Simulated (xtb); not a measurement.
The aim was a calculation of C3H7, charge +1, singlet, at a GFN2-xTB geometry (a state made from the parent by changing its charge) with GFN2-xTB in xtb.

Here is a job for xtb.
```
$ xtb mol.xyz --gfn 2 --json

# file mol.xyz
10

C      1.24701992     0.22197963     0.19072894
C      0.03215475    -0.27921982    -0.35640899
C     -1.27506950     0.02159251     0.12017772
H      1.91425546    -0.61745011     0.44033137
H      1.12260656     0.88662236     1.04259355
H      1.83835994     0.70493350    -0.60250462
H      0.10928443    -0.94898519    -1.21132822
H     -1.81431902    -0.91369587     0.33603075
H     -1.89021454     0.40868774    -0.70680523
H     -1.30460378     0.69377365     0.97469641

# file .CHRG
2
```

What the program printed (banner, timings and long lists left out):

```
   ID    Z sym.   atoms
    1    6 C      1-3
    2    1 H      4-10

           -------------------------------------------------
          |                Calculation Setup                |
           -------------------------------------------------

           -------------------------------------------------
          |                 G F N 2 - x T B                 |
           -------------------------------------------------

          ...................................................
          :                      SETUP                      :
          :.................................................:
          :  # basis functions                  19          :
          :  # atomic orbitals                  19          :
          :  # shells                           13          :
          :  # electrons                        17          :
          :  max. iterations                   250          :
          :  Hamiltonian                  GFN2-xTB          :
          :  restarted?                      false          :
          :  GBSA solvation                  false          :
          :  PC potential                    false          :
          :  electronic temp.          300.0000000     K    :
          :  accuracy                    1.0000000          :
          :  -> integral cutoff          0.2500000E+02      :
          :  -> integral neglect         0.1000000E-07      :
          :  -> SCF convergence          0.1000000E-05 Eh   :
          :  -> wf. convergence          0.1000000E-03 e    :
          :  Broyden damping             0.4000000          :
          :  net charge                          2          :
          :  unpaired electrons                  0          :
          ...................................................

 iter      E             dE          RMSdq      gap      omega  full diag
   1     -8.8077387 -0.880774E+01  0.429E+00    3.78       0.0  T
   2     -8.8198564 -0.121177E-01  0.234E+00    2.82       1.0  T
   3     -8.8555014 -0.356450E-01  0.196E+00    3.55       1.0  T
   4     -8.8715242 -0.160228E-01  0.159E-01    3.25       1.0  T
   5     -8.8715963 -0.721184E-04  0.708E-02    3.27       1.0  T
   6     -8.8716023 -0.602241E-05  0.122E-02    3.26       2.6  T
   7     -8.8716032 -0.872628E-06  0.224E-03    3.27      14.1  T
   8     -8.8716032 -0.174758E-07  0.139E-03    3.27      22.7  T
   9     -8.8716032  0.130487E-07  0.173E-03    3.27      18.3  T
[...]
         :: total energy              -8.703775941325 Eh    ::
[...]
     5   1 H        0.925     0.309     0.684     1.293
     6   1 H        0.923     0.302     0.703     1.312
     7   1 H        0.925     0.324     0.641     1.252
     8   1 H        0.923     0.302     0.703     1.312
     9   1 H        0.923     0.302     0.703     1.312
    10   1 H        0.925     0.309     0.684     1.293

 Mol. C6AA /au·bohr⁶  :        417.562258
 Mol. C8AA /au·bohr⁸  :       9775.603544
 Mol. α(0) /au        :         31.062082

Wiberg/Mayer (AO) data.
largest (>0.10) Wiberg bond orders for each atom

 ---------------------------------------------------------------------------
     #   Z sym  total        # sym  WBO       # sym  WBO       # sym  WBO
 ---------------------------------------------------------------------------
     1   6 C    3.920 --     2 C    1.403     4 H    0.759     6 H    0.759
                             5 H    0.743     3 C    0.107
     2   6 C    3.876 --     3 C    1.403     1 C    1.403     7 H    0.723
     3   6 C    3.920 --     2 C    1.403     8 H    0.759     9 H    0.759
                            10 H    0.743     1 C    0.107
     4   1 H    0.908 --     1 C    0.759
     5   1 H    0.886 --     1 C    0.743
     6   1 H    0.908 --     1 C    0.759
     7   1 H    0.870 --     2 C    0.723
     8   1 H    0.908 --     3 C    0.759
     9   1 H    0.908 --     3 C    0.759
    10   1 H    0.886 --     3 C    0.743
 ---------------------------------------------------------------------------

Topologies differ in total number of bonds
Writing topology from bond orders to xtbtopo.mol

molecular dipole:
                 x           y           z       tot (Debye)
 q only:        0.002      -0.019      -0.025
   full:        0.012      -0.102      -0.131       0.423
molecular quadrupole (traceless):
                xx          xy          yy          xz          yz          zz
 q only:       11.918       1.403      -6.528       0.282       2.584      -5.390
  q+dip:       11.234       1.312      -6.423       0.170       3.548      -4.810
   full:       10.844       1.271      -6.082       0.206       2.939      -4.761

           -------------------------------------------------
          | TOTAL ENERGY               -8.703775941325 Eh   |
          | GRADIENT NORM               0.101676300360 Eh/α |
          | HOMO-LUMO GAP               3.265883226606 eV   |
           -------------------------------------------------

normal termination of xtb
```

Task: What went wrong, and how is it mended?

Result: A .CHRG file left from another job sets the charge, as no --chrg was typed. The run ends without an error, but with the wrong result: -8.70378 Eh against -9.48762 Eh for the correct input (491.9 kcal/mol). Signs: gap 3.27 eV in place of 3.19 eV; gradient norm 0.102 Eh/bohr in place of 0.000 Eh/bohr. Mend: delete the file or type --chrg.
```diff
-$ xtb mol.xyz --gfn 2 --json
+$ xtb mol.xyz --gfn 2 --chrg 1 --uhf 0 --json
-# file .CHRG
-2
-
```
